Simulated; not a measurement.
Pa, 91 electrons, occupied as [Rn] 5f2.5 6d1 7s1.5 (fractional occupations, a model configuration).

Method: scalar-relativistic Kohn-Sham, r2SCAN, spin-polarised, spherical densities, finite nucleus; open shells are filled with parallel spins first (spin-orbit coupling, left out, can overturn this in heavy ions); meta-GGA in the generalised Kohn-Sham scheme; Fermi nuclear charge, rms radius 5.6995 fm; computed with a radial shooting solver on a logarithmic mesh with Libxc functionals.

Energy parts (hartree):
total: -27193.8050
kinetic: 31801.9177
electron-nucleus: -68684.9250
Hartree: 10152.3192
exchange-correlation: -463.1170

Orbitals (lengths in bohr, moments of r in powers of bohr; r(max) is where P^2 peaks):
orbital,occ.,eigenvalue (hartree),r(max),<r^4>
1s up,1,-4153.227,0.008288,2.079e-07
1s down,1,-4153.227,0.008288,2.079e-07
2s up,1,-774.5829,0.04911,0.00002861
2s down,1,-774.5825,0.04911,0.00002861
2p up,3,-646.1603,0.04184,0.00002577
2p down,3,-646.1600,0.04184,0.00002577
3s up,1,-195.2850,0.1388,0.001008
3s down,1,-195.2758,0.1388,0.001008
3p up,3,-159.3974,0.1413,0.001194
3p down,3,-159.3879,0.1413,0.001194
3d up,5,-127.5729,0.1156,0.0009232
3d down,5,-127.5655,0.1156,0.0009231
4s up,1,-49.63269,0.3096,0.02050
4s down,1,-49.62759,0.3096,0.02050
4p up,3,-37.85940,0.3301,0.02829
4p down,3,-37.85577,0.3301,0.02829
4d up,5,-25.74014,0.3335,0.03588
4d down,5,-25.73584,0.3335,0.03587
4f up,7,-12.85077,0.2914,0.04270
4f down,7,-12.84244,0.2915,0.04262
5s up,1,-10.90373,0.6478,0.3849
5s down,1,-10.87491,0.6472,0.3826
5p up,3,-7.30802,0.7185,0.6331
5p down,3,-7.26656,0.7176,0.6283
5d up,5,-3.42849,0.8154,1.348
5d down,5,-3.37230,0.8139,1.338
5f up,2.5,-0.04182,1.122,54.36
6s up,1,-1.67926,1.392,9.757
6s down,1,-1.61829,1.395,9.914
6p up,3,-0.82326,1.663,24.43
6p down,3,-0.76658,1.664,24.32
6d up,1,-0.08111,2.525,398.2
6d down,0,-0.02330,2.494,667.2
7s up,1,-0.15816,3.634,598.5
7s down,0.5,-0.11119,3.957,968.7

The highest occupied level is 5f up at -1.138 eV. Summed over all electrons, <r^2> = 105.2 bohr^2, which gives a Langevin (diamagnetic) susceptibility term of -83.3 x 10^-6 cm^3/mol. The density falls to 0.001 e/bohr^3 at r = 5.36 bohr. Spin moment in Bohr magnetons: 4. The electron density at the nucleus is 6.295e+06 e/bohr^3 (large components only). The spin density at the nucleus is 72.38 e/bohr^3 (1s 0.46, 2s -0.46, 3s -5.62, 4s 7.68, 5s -27.49, 6s 15.64, 7s 82.17).

The run behind this took 0.36 s of wall time on one thread (processor not recorded).
